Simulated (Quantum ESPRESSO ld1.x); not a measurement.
Species: No+. Configuration: [Rn] 5f13.5 7s1 7p0.5 (fractional occupations, a model configuration). All-electron calculation, scalar-relativistic Kohn-Sham, LDA (Slater exchange, Perdew-Zunger correlation), spin-polarised, spherical densities, point nucleus; open shells are filled with parallel spins first. Program: ld1.x of Quantum ESPRESSO 7.5.

Unscreened Slater integrals over Kohn-Sham orbitals (hartree). They are taken over the spin-up orbitals.

\begin{tabular}{lr}
integral & value \\ \hline
F0(7p,7p) & 0.20029 \\
F2(7p,7p) & 0.11036 \\
F0(7p,7s) & 0.22692 \\
G1(7p,7s) & 0.12010 \\
F0(7p,5f) & 0.25937 \\
F2(7p,5f) & 0.036981 \\
G2(7p,5f) & 0.0097574 \\
G4(7p,5f) & 0.0085877 \\
F0(7p,6p) & 0.25262 \\
F2(7p,6p) & 0.055930 \\
G0(7p,6p) & 0.010038 \\
G2(7p,6p) & 0.013675 \\
F0(7s,7s) & 0.27781 \\
F0(7s,5f) & 0.35224 \\
G3(7s,5f) & 0.018368 \\
F0(7s,6p) & 0.33931 \\
G1(7s,6p) & 0.038454 \\
F0(5f,5f) & 0.88558 \\
F2(5f,5f) & 0.43516 \\
F4(5f,5f) & 0.28342 \\
F6(5f,5f) & 0.20796 \\
F0(5f,6p) & 0.67113 \\
F2(5f,6p) & 0.28373 \\
G2(5f,6p) & 0.17741 \\
G4(5f,6p) & 0.13116 \\
F0(6p,6p) & 0.58435 \\
F2(6p,6p) & 0.31781 \\
\end{tabular}

Derived for the open shells (J is the average intra-shell exchange parameter used in DFT+U). 5f: F4/F2 = 0.651, F6/F2 = 0.478, J = (286 F2 + 195 F4 + 250 F6)/6435 = 0.03601 hartree. 7p: J = F2/5 = 0.02207 hartree.

Run time: the calculation behind this took 3.4 s (wall time) on one thread (processor not recorded).
